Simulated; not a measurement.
Al(NCMe)H3 (C₂H₆AlN). Charge 0, multiplicity 1. Geometry PBE-D4/def2-SVP; atoms count from 1.

Cartesian coordinates in Å:
```
Al -1.677 -0.733 1.578
C 0.539 0.232 -0.512
C 1.546 0.676 -1.454
N -0.271 -0.124 0.248
H 1.479 0.084 -2.389
H 2.557 0.546 -1.018
H 1.394 1.747 -1.695
H -1.370 0.313 2.768
H -1.197 -2.259 1.785
H -3.001 -0.482 0.689
```

Question: Estimate the Mulliken populations from the PBE0/def2-TZVP orbitals of the program.

Answer: 
```csv
atom,charge (e)
Al1,0.14
C2,-0.03
C3,-0.26
N4,0.03
H5,0.19
H6,0.19
H7,0.19
H8,-0.15
H9,-0.15
H10,-0.15
```
Mulliken values depend strongly on the basis.

Question: And the Mayer bond orders between heavy atoms (over 0.3)?

Answer: Al1–N4 0.54 (2.03 Å); C2–C3 0.98 (1.45 Å); C2–N4 2.61 (1.17 Å).
